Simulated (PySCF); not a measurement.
CHF2, charge +1, singlet, at a GFN2-xTB geometry (a state made from the parent by changing its charge); CASSCF(6,4)/STO-3G (PySCF).

PySCF was given this input:
```python
from pyscf import gto, scf, mcscf
import numpy

mol = gto.M(
    atom='''
F    -1.05892670   -0.21216398    0.00558736
C     0.00489884    0.41835995    0.00415199
F     1.05367012   -0.23674659   -0.01004255
H     0.01791615    1.53003546    0.01518476
''',
    basis='sto-3g',
    charge=1,
    verbose=4,
)

mf = scf.RHF(mol)
mf.kernel()
mc = mcscf.CASSCF(mf, 4, 6)
mc.fix_spin_(ss=0.0)
mc.kernel()
occ = numpy.linalg.eigvalsh(mc.fcisolver.make_rdm1(mc.ci, mc.ncas, mc.nelecas))[::-1]
ss = mc.fcisolver.spin_square(mc.ci, mc.ncas, mc.nelecas)[0]
print('natural occupations', occ.round(4), ' <S^2>', round(ss, 4))
```

**Question.** Write the output that PySCF gives for this input, abridged.

**Answer.** 
```
PySCF version 2.14.0

[INPUT] verbose = 4
[INPUT] num. atoms = 4
[INPUT] num. electrons = 24
[INPUT] charge = 1
[INPUT] spin (= nelec alpha-beta = 2S) = 0
[INPUT] symmetry False subgroup None
[INPUT] Mole.unit = angstrom
[INPUT] Symbol           X                Y                Z      unit          X                Y                Z       unit  Magmom
[...]
nuclear repulsion = 74.0085973297549
number of shells = 10
number of NR pGTOs = 48
number of NR cGTOs = 16
basis = sto-3g
ecp = {}

******** <class 'pyscf.scf.hf.RHF'> ********
method = RHF
initial guess = minao
damping factor = 0
level_shift factor = 0
DIIS = <class 'pyscf.scf.diis.CDIIS'>
diis_start_cycle = 1
diis_space = 8
diis_damp = 0
SCF conv_tol = 1e-09
SCF conv_tol_grad = None
SCF max_cycles = 50
direct_scf = True
direct_scf_tol = 1e-13
Set gradient conv threshold to 3.16228e-05
Initial guess from minao.
init E= -234.62906568373
[...]
cycle= 1 E= -233.596611810807  delta_E= 1.03  |g|= 0.665  |ddm|= 2.48
[...]
cycle= 2 E= -233.732321394851  delta_E= -0.136  |g|= 0.253  |ddm|=  1.1
[...]
cycle= 3 E= -233.74999882341  delta_E= -0.0177  |g|= 0.0272  |ddm|= 0.274
[...]
cycle= 4 E= -233.750413061048  delta_E= -0.000414  |g|= 0.00471  |ddm|= 0.063
[...]
cycle= 5 E= -233.750429598723  delta_E= -1.65e-05  |g|= 0.0016  |ddm|= 0.0115
[...]
cycle= 6 E= -233.750431389073  delta_E= -1.79e-06  |g|= 0.000256  |ddm|= 0.00414
[...]
cycle= 7 E= -233.750431447821  delta_E= -5.87e-08  |g|= 1.58e-05  |ddm|= 0.000798
[...]
cycle= 8 E= -233.750431447948  delta_E= -1.27e-10  |g|= 1.85e-06  |ddm|= 3.47e-05
[...]
Extra cycle  E= -233.75043144795  delta_E= -1.71e-12  |g|= 7.37e-07  |ddm|= 3.4e-06
converged SCF energy = -233.75043144795

******** <class 'pyscf.mcscf.mc1step.CASSCF'> ********
CAS (3e+3e, 4o), ncore = 9, nvir = 3
max_cycle_macro = 50
max_cycle_micro = 4
conv_tol = 1e-07
conv_tol_grad = None
orbital rotation max_stepsize = 0.02
orbital rotation threshold for CI restart = 0.01
augmented hessian ah_max_cycle = 30
augmented hessian ah_conv_tol = 1e-12
augmented hessian ah_linear dependence = 1e-14
augmented hessian ah_level shift = 1e-08
augmented hessian ah_start_tol = 2.5
augmented hessian ah_start_cycle = 3
augmented hessian ah_grad_trust_region = 3
kf_trust_region = 3
kf_interval = 4
ci_response_space = 4
ci_grad_trust_region = 3
with_dep4 0
natorb = False
canonicalization = True
sorting_mo_energy = False
ao2mo_level = 2
internal_rotation = False
******** <class 'pyscf.fci.addons.SpinPenaltyFCISolver'> ********
max. cycles = 50
conv_tol = 1e-08
davidson only = True
linear dependence = 1e-12
level shift = 0.001
max iter space = 12
nroots = 1
pspace_size = 400
spin = None
CASCI E = -233.762793559084  S^2 = 0.0000000
Set conv_tol_grad to 0.000316228
macro iter   1 ( 21 JK    4 micro), CASSCF E = -233.763989449361  dE = -1.19589028e-03  S^2 = 0.0000000
               |grad[o]|=0.0377  |grad[c]|=0.00897  |ddm|=0.00377  |maxRot[o]|=0.181
macro iter   2 ( 21 JK    4 micro), CASSCF E = -233.764352655512  dE = -3.63206151e-04  S^2 = 0.0000000
               |grad[o]|=0.0254  |grad[c]|=0.00349  |ddm|=0.00178  |maxRot[o]|=0.0721
macro iter   3 ( 21 JK    4 micro), CASSCF E = -233.764519115554  dE = -1.66460042e-04  S^2 = 0.0000000
               |grad[o]|=0.019  |grad[c]|=0.00328  |ddm|=0.00132  |maxRot[o]|=0.0402
macro iter   4 ( 21 JK    4 micro), CASSCF E = -233.764621958830  dE = -1.02843277e-04  S^2 = 0.0000000
               |grad[o]|=0.0152  |grad[c]|=0.00317  |ddm|=0.00111  |maxRot[o]|=0.0321
macro iter   5 ( 21 JK    4 micro), CASSCF E = -233.764688997623  dE = -6.70387927e-05  S^2 = 0.0000000
               |grad[o]|=0.0124  |grad[c]|=0.00309  |ddm|=0.000966  |maxRot[o]|=0.0259
macro iter   6 ( 21 JK    4 micro), CASSCF E = -233.764733809859  dE = -4.48122359e-05  S^2 = 0.0000000
               |grad[o]|=0.0102  |grad[c]|=0.00307  |ddm|=0.000859  |maxRot[o]|=0.0206
macro iter   7 ( 21 JK    4 micro), CASSCF E = -233.764764043110  dE = -3.02332508e-05  S^2 = 0.0000000
               |grad[o]|=0.00842  |grad[c]|=0.00308  |ddm|=0.000777  |maxRot[o]|=0.017
macro iter   8 ( 21 JK    4 micro), CASSCF E = -233.764784317632  dE = -2.02745222e-05  S^2 = 0.0000000
               |grad[o]|=0.00697  |grad[c]|=0.00311  |ddm|=0.000446  |maxRot[o]|=0.017
macro iter   9 ( 21 JK    4 micro), CASSCF E = -233.764797894144  dE = -1.35765116e-05  S^2 = 0.0000000
               |grad[o]|=0.0058  |grad[c]|=0.00321  |ddm|=0.000399  |maxRot[o]|=0.0172
macro iter  10 ( 21 JK    4 micro), CASSCF E = -233.764806797326  dE = -8.90318225e-06  S^2 = 0.0000000
               |grad[o]|=0.00485  |grad[c]|=0.00321  |ddm|=0.000362  |maxRot[o]|=0.0172
macro iter  11 ( 21 JK    4 micro), CASSCF E = -233.764812330060  dE = -5.53273460e-06  S^2 = 0.0000000
               |grad[o]|=0.0041  |grad[c]|=0.00318  |ddm|=0.000332  |maxRot[o]|=0.0172
macro iter  12 ( 21 JK    4 micro), CASSCF E = -233.764815378396  dE = -3.04833577e-06  S^2 = 0.0000000
               |grad[o]|=0.00349  |grad[c]|=0.00314  |ddm|=0.000307  |maxRot[o]|=0.0172
macro iter  13 ( 21 JK    4 micro), CASSCF E = -233.764816562074  dE = -1.18367808e-06  S^2 = 0.0000000
               |grad[o]|=0.00301  |grad[c]|=0.00308  |ddm|=0.000287  |maxRot[o]|=0.017
macro iter  14 ( 21 JK    4 micro), CASSCF E = -233.764816342887  dE =  2.19187001e-07  S^2 = 0.0000000
               |grad[o]|=0.00265  |grad[c]|=0.00303  |ddm|=0.000269  |maxRot[o]|=0.0168
macro iter  15 ( 21 JK    4 micro), CASSCF E = -233.764891963185  dE = -7.56202973e-05  S^2 = 0.0000000
               |grad[o]|=0.00236  |grad[c]|=0.00141  |ddm|=0.00023  |maxRot[o]|=0.048
macro iter  16 ( 21 JK    4 micro), CASSCF E = -233.765044917666  dE = -1.52954481e-04  S^2 = 0.0000000
               |grad[o]|=0.00226  |grad[c]|=0.00177  |ddm|=0.000125  |maxRot[o]|=0.0875
macro iter  17 ( 21 JK    4 micro), CASSCF E = -233.765043640388  dE =  1.27727722e-06  S^2 = 0.0000000
               |grad[o]|=0.00209  |grad[c]|=0.00244  |ddm|=0.000204  |maxRot[o]|=0.00857
[...]
               |grad[o]|=0.00161  |grad[c]|=0.00401  |ddm|=0.000462  |maxRot[o]|=0.0816
macro iter  22 ( 21 JK    4 micro), CASSCF E = -233.765445275886  dE =  1.32156777e-05  S^2 = 0.0000000
               |grad[o]|=0.0016  |grad[c]|=0.00554  |ddm|=0.00196  |maxRot[o]|= 0.05
macro iter  23 ( 21 JK    4 micro), CASSCF E = -233.765560199437  dE = -1.14923550e-04  S^2 = 0.0000000
               |grad[o]|=0.00173  |grad[c]|=0.00117  |ddm|=0.000599  |maxRot[o]|=0.0457
macro iter  24 ( 21 JK    4 micro), CASSCF E = -233.765679261598  dE = -1.19062161e-04  S^2 = 0.0000000
               |grad[o]|=0.00165  |grad[c]|=0.00161  |ddm|=0.000741  |maxRot[o]|=0.0493
macro iter  25 ( 21 JK    4 micro), CASSCF E = -233.765810308310  dE = -1.31046712e-04  S^2 = 0.0000000
               |grad[o]|=0.00159  |grad[c]|=0.00239  |ddm|=0.000627  |maxRot[o]|=0.0568
macro iter  26 ( 21 JK    4 micro), CASSCF E = -233.765920809636  dE = -1.10501326e-04  S^2 = 0.0000000
               |grad[o]|=0.00153  |grad[c]|=0.0059  |ddm|=0.000383  |maxRot[o]|=0.114
macro iter  27 ( 17 JK    4 micro), CASSCF E = -233.765964627043  dE = -4.38174068e-05  S^2 = 0.0000000
               |grad[o]|=0.00167  |grad[c]|=0.00966  |ddm|=0.000247  |maxRot[o]|=0.059
macro iter  28 ( 17 JK    4 micro), CASSCF E = -233.765934498729  dE =  3.01283135e-05  S^2 = 0.0000000
               |grad[o]|=0.00176  |grad[c]|=0.0297  |ddm|=0.00107  |maxRot[o]|=0.0972
macro iter  29 ( 17 JK    4 micro), CASSCF E = -233.766085168078  dE = -1.50669348e-04  S^2 = 0.0000000
               |grad[o]|=0.00171  |grad[c]|=0.00514  |ddm|=0.000404  |maxRot[o]|=0.0478
macro iter  30 ( 12 JK    3 micro), CASSCF E = -233.766209616978  dE = -1.24448900e-04  S^2 = 0.0000000
               |grad[o]|=0.00158  |grad[c]|=0.00345  |ddm|=0.000282  |maxRot[o]|=0.0406
macro iter  31 ( 12 JK    3 micro), CASSCF E = -233.766322640767  dE = -1.13023789e-04  S^2 = 0.0000000
               |grad[o]|=0.00155  |grad[c]|=0.0049  |ddm|=0.000259  |maxRot[o]|=0.049
macro iter  32 (  7 JK    2 micro), CASSCF E = -233.766466554253  dE = -1.43913485e-04  S^2 = 0.0000000
               |grad[o]|=0.0014  |grad[c]|=0.00313  |ddm|=0.000191  |maxRot[o]|=0.0599
macro iter  33 (  7 JK    2 micro), CASSCF E = -233.766587775789  dE = -1.21221536e-04  S^2 = 0.0000000
               |grad[o]|=0.00117  |grad[c]|=0.00402  |ddm|=0.000129  |maxRot[o]|=0.0647
macro iter  34 (  7 JK    2 micro), CASSCF E = -233.766665073149  dE = -7.72973602e-05  S^2 = 0.0000000
               |grad[o]|=0.000867  |grad[c]|=0.00726  |ddm|=0.000176  |maxRot[o]|=0.057
macro iter  35 (  7 JK    2 micro), CASSCF E = -233.766677227363  dE = -1.21542143e-05  S^2 = 0.0000000
               |grad[o]|=0.000539  |grad[c]|=0.00648  |ddm|=3.72e-05  |maxRot[o]|=0.0686
macro iter  36 (  7 JK    2 micro), CASSCF E = -233.766684161117  dE = -6.93375387e-06  S^2 = 0.0000000
               |grad[o]|=0.000484  |grad[c]|=0.00158  |ddm|=7.61e-05  |maxRot[o]|=0.0386
macro iter  37 (  7 JK    2 micro), CASSCF E = -233.766692974799  dE = -8.81368229e-06  S^2 = 0.0000000
               |grad[o]|=0.00066  |grad[c]|=0.00686  |ddm|=3.37e-05  |maxRot[o]|=0.0696
macro iter  38 (  7 JK    2 micro), CASSCF E = -233.766702537893  dE = -9.56309361e-06  S^2 = 0.0000000
               |grad[o]|=0.000609  |grad[c]|=0.00706  |ddm|=3.77e-05  |maxRot[o]|=0.0697
macro iter  39 (  7 JK    2 micro), CASSCF E = -233.766713510966  dE = -1.09730728e-05  S^2 = 0.0000000
               |grad[o]|=0.000562  |grad[c]|=0.00474  |ddm|=8.66e-05  |maxRot[o]|=0.0584
macro iter  40 (  4 JK    1 micro), CASSCF E = -233.766716220424  dE = -2.70945861e-06  S^2 = 0.0000000
               |grad[o]|=0.000417  |grad[c]|=0.000912  |ddm|=0.000112  |maxRot[o]|= 0.02
macro iter  41 ( 17 JK    4 micro), CASSCF E = -233.766722077035  dE = -5.85661076e-06  S^2 = 0.0000000
               |grad[o]|=0.00256  |grad[c]|=0.00705  |ddm|=0.00135  |maxRot[o]|=0.0611
macro iter  42 (  7 JK    2 micro), CASSCF E = -233.766734467027  dE = -1.23899924e-05  S^2 = 0.0000000
               |grad[o]|=0.00117  |grad[c]|=0.00682  |ddm|=7.45e-05  |maxRot[o]|=0.0699
macro iter  43 (  4 JK    1 micro), CASSCF E = -233.766738449872  dE = -3.98284453e-06  S^2 = 0.0000000
               |grad[o]|=0.00107  |grad[c]|=0.000809  |ddm|=1.17e-05  |maxRot[o]|= 0.02
macro iter  44 ( 21 JK    4 micro), CASSCF E = -233.766747859838  dE = -9.40996577e-06  S^2 = 0.0000000
               |grad[o]|=0.00104  |grad[c]|=0.00315  |ddm|=0.00156  |maxRot[o]|=0.114
macro iter  45 ( 21 JK    4 micro), CASSCF E = -233.766811993321  dE = -6.41334829e-05  S^2 = 0.0000000
               |grad[o]|=0.00399  |grad[c]|=0.00695  |ddm|=0.00128  |maxRot[o]|=0.0847
macro iter  46 ( 21 JK    4 micro), CASSCF E = -233.767186268513  dE = -3.74275192e-04  S^2 = 0.0000000
               |grad[o]|=0.00364  |grad[c]|=0.00547  |ddm|=0.00178  |maxRot[o]|=0.159
macro iter  47 ( 21 JK    4 micro), CASSCF E = -233.767864105125  dE = -6.77836612e-04  S^2 = 0.0000000
               |grad[o]|=0.00384  |grad[c]|=0.0399  |ddm|=0.0163  |maxRot[o]|=0.159
macro iter  48 ( 21 JK    4 micro), CASSCF E = -233.769290920336  dE = -1.42681521e-03  S^2 = 0.0000000
               |grad[o]|=0.00475  |grad[c]|=0.0416  |ddm|=0.0102  |maxRot[o]|=0.241
macro iter  49 ( 17 JK    4 micro), CASSCF E = -233.770455884444  dE = -1.16496411e-03  S^2 = 0.0000000
               |grad[o]|=0.00622  |grad[c]|=0.038  |ddm|=0.011  |maxRot[o]|=0.169
macro iter  50 ( 12 JK    3 micro), CASSCF E = -233.771097856659  dE = -6.41972215e-04  S^2 = 0.0000000
               |grad[o]|=0.0056  |grad[c]|=0.00604  |ddm|=0.00493  |maxRot[o]|=0.106
1-step CASSCF not converged,  50 macro (845 JK 173 micro) steps
CASSCF canonicalization
Density matrix diagonal elements [1.99997686 1.97826319 1.98698278 0.03477717]
CASSCF energy = -233.771097856659
CASCI E = -233.771097856659  E(CI) = -30.4490651411398  S^2 = 0.0000000
natural occupations [2.     1.987  1.9783 0.0347]  <S^2> 0.0
```

The run did not converge; its last values are not results.
